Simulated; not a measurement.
Coulomb parameter of the 5f shell of the nobelium ion No2+ in the model configuration [Rn] 5f13 6d1, as a second difference U = [E(n + 0.5) + E(n - 0.5) - 2 E(n)] / (0.5)^2 with all orbitals relaxed. "Bare": the charge of the atom changes with n. "Screened": the 6d shell takes up the change at fixed total charge, which measures U(5f,5f) + U(6d,6d) - 2 U(5f,6d). Calculated with a radial shooting solver on a logarithmic mesh with Libxc functionals: scalar-relativistic Kohn-Sham, PBE, spin-unpolarised, spherical densities, finite nucleus; Fermi nuclear charge, rms radius 5.9 fm (estimated from 0.836 A^(1/3) + 0.57 fm).

| case | configuration | E - E(n) (eV) |
|---|---|---|
| start | [Rn] 5f13 6d1 | 0.000 |
| bare +0.5 | [Rn] 5f13.5 6d1 | -11.151 |
| bare -0.5 | [Rn] 5f12.5 6d1 | 14.914 |
| screened +0.5 | [Rn] 5f13.5 6d0.5 | -5.288 |
| screened -0.5 | [Rn] 5f12.5 6d1.5 | 6.156 |

U(bare) = 15.050 eV, U(screened by 6d) = 3.474 eV, against the Slater integral F0(5f,5f) = 24.508 eV with frozen orbitals.

Cost: 5 timed runs behind this took 0.26 to 0.29 s of wall time each (median 0.27 s), on one thread (processor not recorded).
